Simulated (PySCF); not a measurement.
Members of one series of related molecules.

All values: PBE0/pcSseg-1 (PySCF) at GFN2-xTB geometries, gas phase, one conformer each.

Task: Rank by dipole moment, lowest first.
A. `[O:1]=[CH:2][SiH2:3]/[C:4]([F:5])=[CH:6]\[SiH2:7][O:8][SiH3:9]` with O1–C2–Si3–C4 115°, C2–Si3–C4–F5 113°, C4–C6–Si7–O8 -1°, C6–Si7–O8–Si9 172°
B. `[CH3:1][C:2]#[C:3][SiH2:4]/[C:5]([F:6])=[CH:7]\[SiH2:8][O:9][SiH3:10]` with C3–Si4–C5–F6 131°, C5–C7–Si8–O9 -31°, C7–Si8–O9–Si10 171°
C. `[OH:1][SiH2:2]/[C:3]([F:4])=[CH:5]\[SiH2:6][O:7][SiH3:8]` with H–O1–Si2–C3 45°, O1–Si2–C3–F4 163°, C3–C5–Si6–O7 -37°, C5–Si6–O7–Si8 -84°
D. `[F:1]/[C:2]([SiH3:3])=[CH:4]\[SiH2:5][O:6][SiH3:7]` with C2–C4–Si5–O6 180°, C4–Si5–O6–Si7 180°
E. `[F:1]/[C:2](=[CH:3]\[SiH2:4][O:5][SiH3:6])[SiH2:7][O:8][SiH3:9]` with C2–C3–Si4–O5 180°, C3–Si4–O5–Si6 7°, F1–C2–Si7–O8 49°, C2–Si7–O8–Si9 -34°
F. `[F:1]/[C:2](=[CH:3]/[SiH2:4][O:5][SiH3:6])[SiH2:7][CH2:8][SiH3:9]` with C2–C3–Si4–O5 -14°, C3–Si4–O5–Si6 180°, F1–C2–Si7–C8 -103°, C2–Si7–C8–Si9 -178°

Result: A (0.38 D), E (1.19 D), D (1.35 D), F (1.80 D), C (2.41 D), B (2.95 D).

Task: Rank by HOMO energy, highest first.
A. `O=C[SiH2]/C(F)=C\[SiH2]O[SiH3]`
B. `CC[SiH2]/C(F)=C\[SiH2]O[SiH3]`
C. `O([SiH2]/C=C(\F)[SiH2]C(=O)O)[SiH3]`

Result: A (-7.23 eV), B (-7.64 eV), C (-7.81 eV).

All values together:

```json
{"SMILES": "F/C([SiH3])=C\\[SiH2]O[SiH3]", "change": "parent", "formula": "C2H9FOSi3", "μ (D)": "1.35", "HOMO (eV)": "-7.76", "LUMO (eV)": "-0.74", "lowest IAO charge (e)": "-0.890 (O)", "highest IAO charge (e)": "+1.030 (Si)", "lowest Hirshfeld charge (e)": "-0.303 (O)", "highest Hirshfeld charge (e)": "+0.403 (Si)"}
{"SMILES": "C=C[SiH2]/C(F)=C/[SiH2]O[SiH3]", "change": "H on Si replaced by vinyl", "formula": "C4H11FOSi3", "μ (D)": "1.89", "HOMO (eV)": "-7.72", "LUMO (eV)": "-0.88", "lowest IAO charge (e)": "-0.892 (O)", "highest IAO charge (e)": "+1.030 (Si)", "lowest Hirshfeld charge (e)": "-0.305 (O)", "highest Hirshfeld charge (e)": "+0.404 (Si)"}
{"SMILES": "F/C(=C\\[SiH2]O[SiH3])[SiH2]O[SiH3]", "change": "H on Si replaced by OSiH3", "formula": "C2H11FO2Si4", "μ (D)": "1.19", "HOMO (eV)": "-7.85", "LUMO (eV)": "-0.95", "lowest IAO charge (e)": "-0.891 (O)", "highest IAO charge (e)": "+1.031 (Si)", "lowest Hirshfeld charge (e)": "-0.304 (O)", "highest Hirshfeld charge (e)": "+0.410 (Si)"}
{"SMILES": "C[SiH2]/C(F)=C\\[SiH2]O[SiH3]", "change": "H on Si replaced by CH3", "formula": "C3H11FOSi3", "μ (D)": "1.71", "HOMO (eV)": "-7.68", "LUMO (eV)": "-0.86", "lowest IAO charge (e)": "-0.891 (O)", "highest IAO charge (e)": "+1.017 (Si)", "lowest Hirshfeld charge (e)": "-0.298 (O)", "highest Hirshfeld charge (e)": "+0.404 (Si)"}
{"SMILES": "FC[SiH2]/C(F)=C\\[SiH2]O[SiH3]", "change": "H on Si replaced by CH2F", "formula": "C3H10F2OSi3", "μ (D)": "2.48", "HOMO (eV)": "-7.85", "LUMO (eV)": "-0.88", "lowest IAO charge (e)": "-0.890 (O)", "highest IAO charge (e)": "+1.031 (Si)", "lowest Hirshfeld charge (e)": "-0.287 (O)", "highest Hirshfeld charge (e)": "+0.411 (Si)"}
{"SMILES": "O=C(O)[SiH2]/C(F)=C/[SiH2]O[SiH3]", "change": "H on Si replaced by COOH", "formula": "C3H9FO3Si3", "μ (D)": "2.44", "HOMO (eV)": "-7.81", "LUMO (eV)": "-1.12", "lowest IAO charge (e)": "-0.890 (O)", "highest IAO charge (e)": "+1.033 (Si)", "lowest Hirshfeld charge (e)": "-0.304 (O)", "highest Hirshfeld charge (e)": "+0.406 (Si)"}
{"SMILES": "CC[SiH2]/C(F)=C\\[SiH2]O[SiH3]", "change": "H on Si replaced by C2H5", "formula": "C4H13FOSi3", "μ (D)": "1.71", "HOMO (eV)": "-7.64", "LUMO (eV)": "-0.88", "lowest IAO charge (e)": "-0.891 (O)", "highest IAO charge (e)": "+1.016 (Si)", "lowest Hirshfeld charge (e)": "-0.297 (O)", "highest Hirshfeld charge (e)": "+0.404 (Si)"}
{"SMILES": "CC#C[SiH2]/C(F)=C\\[SiH2]O[SiH3]", "change": "H on Si replaced by propynyl", "formula": "C5H11FOSi3", "μ (D)": "2.95", "HOMO (eV)": "-7.58", "LUMO (eV)": "-0.85", "lowest IAO charge (e)": "-0.888 (O)", "highest IAO charge (e)": "+1.024 (Si)", "lowest Hirshfeld charge (e)": "-0.294 (O)", "highest Hirshfeld charge (e)": "+0.401 (Si)"}
{"SMILES": "O[SiH2]/C(F)=C\\[SiH2]O[SiH3]", "change": "H on Si replaced by OH", "formula": "C2H9FO2Si3", "μ (D)": "2.41", "HOMO (eV)": "-7.88", "LUMO (eV)": "-1.07", "lowest IAO charge (e)": "-0.885 (O)", "highest IAO charge (e)": "+1.009 (Si)", "lowest Hirshfeld charge (e)": "-0.303 (O)", "highest Hirshfeld charge (e)": "+0.409 (Si)"}
{"SMILES": "F/C(=C/[SiH2]O[SiH3])[SiH2]C[SiH3]", "change": "H on Si replaced by CH2SiH3", "formula": "C3H13FOSi4", "μ (D)": "1.80", "HOMO (eV)": "-7.62", "LUMO (eV)": "-0.78", "lowest IAO charge (e)": "-0.893 (O)", "highest IAO charge (e)": "+1.027 (Si)", "lowest Hirshfeld charge (e)": "-0.289 (O)", "highest Hirshfeld charge (e)": "+0.409 (Si)"}
{"SMILES": "O=C[SiH2]/C(F)=C\\[SiH2]O[SiH3]", "change": "H on Si replaced by CHO", "formula": "C3H9FO2Si3", "μ (D)": "0.38", "HOMO (eV)": "-7.23", "LUMO (eV)": "-1.81", "lowest IAO charge (e)": "-0.888 (O)", "highest IAO charge (e)": "+1.027 (Si)", "lowest Hirshfeld charge (e)": "-0.284 (O)", "highest Hirshfeld charge (e)": "+0.407 (Si)"}
```

Conformers: `[F:1]/[C:2]([SiH3:3])=[CH:4]\[SiH2:5][O:6][SiH3:7]` with C2–C4–Si5–O6 180°, C4–Si5–O6–Si7 180°; `[CH2:1]=[CH:2][SiH2:3]/[C:4]([F:5])=[CH:6]/[SiH2:7][O:8][SiH3:9]` with C1–C2–Si3–C4 121°, C2–Si3–C4–F5 -61°, C4–C6–Si7–O8 -175°, C6–Si7–O8–Si9 6°; `[F:1]/[C:2](=[CH:3]\[SiH2:4][O:5][SiH3:6])[SiH2:7][O:8][SiH3:9]` with C2–C3–Si4–O5 180°, C3–Si4–O5–Si6 7°, F1–C2–Si7–O8 49°, C2–Si7–O8–Si9 -34°; `[CH3:1][SiH2:2]/[C:3]([F:4])=[CH:5]\[SiH2:6][O:7][SiH3:8]` with C1–Si2–C3–F4 -81°, C3–C5–Si6–O7 -47°, C5–Si6–O7–Si8 -171°; `[F:1][CH2:2][SiH2:3]/[C:4]([F:5])=[CH:6]\[SiH2:7][O:8][SiH3:9]` with F1–C2–Si3–C4 -177°, C2–Si3–C4–F5 0°, C4–C6–Si7–O8 5°, C6–Si7–O8–Si9 169°; `[O:1]=[C:2]([OH:3])[SiH2:4]/[C:5]([F:6])=[CH:7]/[SiH2:8][O:9][SiH3:10]` with O1–C2–O3–H 0°, O1–C2–Si4–C5 6°, C2–Si4–C5–F6 178°, C5–C7–Si8–O9 179°, C7–Si8–O9–Si10 -7°; `[CH3:1][CH2:2][SiH2:3]/[C:4]([F:5])=[CH:6]\[SiH2:7][O:8][SiH3:9]` with C1–C2–Si3–C4 58°, C2–Si3–C4–F5 -83°, C4–C6–Si7–O8 -47°, C6–Si7–O8–Si9 -173°; `[CH3:1][C:2]#[C:3][SiH2:4]/[C:5]([F:6])=[CH:7]\[SiH2:8][O:9][SiH3:10]` with C3–Si4–C5–F6 131°, C5–C7–Si8–O9 -31°, C7–Si8–O9–Si10 171°; `[OH:1][SiH2:2]/[C:3]([F:4])=[CH:5]\[SiH2:6][O:7][SiH3:8]` with H–O1–Si2–C3 45°, O1–Si2–C3–F4 163°, C3–C5–Si6–O7 -37°, C5–Si6–O7–Si8 -84°; `[F:1]/[C:2](=[CH:3]/[SiH2:4][O:5][SiH3:6])[SiH2:7][CH2:8][SiH3:9]` with C2–C3–Si4–O5 -14°, C3–Si4–O5–Si6 180°, F1–C2–Si7–C8 -103°, C2–Si7–C8–Si9 -178°; `[O:1]=[CH:2][SiH2:3]/[C:4]([F:5])=[CH:6]\[SiH2:7][O:8][SiH3:9]` with O1–C2–Si3–C4 115°, C2–Si3–C4–F5 113°, C4–C6–Si7–O8 -1°, C6–Si7–O8–Si9 172°.

Task: Give the shifts from the parent, `F/C([SiH3])=C\[SiH2]O[SiH3]`.

Result: 
```csv
SMILES,change in μ (D),change in HOMO (eV),change in LUMO (eV)
C=C[SiH2]/C(F)=C/[SiH2]O[SiH3],+0.54,+0.04,-0.14
F/C(=C\[SiH2]O[SiH3])[SiH2]O[SiH3],-0.16,-0.09,-0.21
C[SiH2]/C(F)=C\[SiH2]O[SiH3],+0.36,+0.08,-0.12
FC[SiH2]/C(F)=C\[SiH2]O[SiH3],+1.13,-0.09,-0.14
O=C(O)[SiH2]/C(F)=C/[SiH2]O[SiH3],+1.09,-0.05,-0.38
CC[SiH2]/C(F)=C\[SiH2]O[SiH3],+0.36,+0.12,-0.14
CC#C[SiH2]/C(F)=C\[SiH2]O[SiH3],+1.60,+0.18,-0.11
O[SiH2]/C(F)=C\[SiH2]O[SiH3],+1.06,-0.12,-0.33
F/C(=C/[SiH2]O[SiH3])[SiH2]C[SiH3],+0.45,+0.14,-0.04
O=C[SiH2]/C(F)=C\[SiH2]O[SiH3],-0.97,+0.53,-1.07
```

Run times: 11 timed runs behind this (PBE0/pcSseg-1 NMR shielding; inputs of 16 to 22 atoms) needed 30 to 72 s of wall time each (median 51 s), on one thread of Arm Neoverse V1 or Arm Neoverse V2. The hosts were shared, so the times are rough.
